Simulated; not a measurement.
Dispersion coefficients C6 (hartree bohr^6) between ground-configuration atoms and ions, from the Casimir-Polder integral (3/pi) of alpha_A(iw) alpha_B(iw). Method: scalar-relativistic Kohn-Sham, LDA (Slater exchange, VWN5 correlation), spin-unpolarised, spherical densities, finite nucleus; Fermi nuclear charge, rms radius of each element as measured or else 0.836 A^(1/3) + 0.57 fm; computed with a radial shooting solver on a logarithmic mesh with Libxc functionals. Response by self-consistent Sternheimer equations with the Hartree and adiabatic LDA kernel, the relativistic mass of each level held fixed and spin-orbit coupling left out. For heavy and open-shell atoms this level of theory can miss by tens of per cent.

C6       Sc     Es     Pb   Se2+    Sr    Th
Sc     1390
Es     1478   1591
Pb     1036   1131  819.2
Se2+  193.4  223.0  171.5  43.16
Sr     1948   2056   1425  257.3  2755
Th     1885   2027   1443  284.6  2619  2586

Static polarisabilities (bohr^3): Sc ([Ar] 3d1 4s2) 114.2, Es ([Rn] 5f11 7s2) 113.3, Pb ([Hg] 6p2) 71.10, Se2+ ([Ar] 3d10 4s2 4p2) 9.209, Sr ([Kr] 5s2) 178.3, Th ([Rn] 6d2 7s2) 144.4. The combination rule 2 Ca Cb / ((alpha_b/alpha_a) Ca + (alpha_a/alpha_b) Cb) gives 1483 for Sc-Es, against 1478 from the integral.

Cost: 6 timed runs behind this took 0.5 to 1.4 s of wall time each (median 0.95 s), on one thread (processor not recorded).
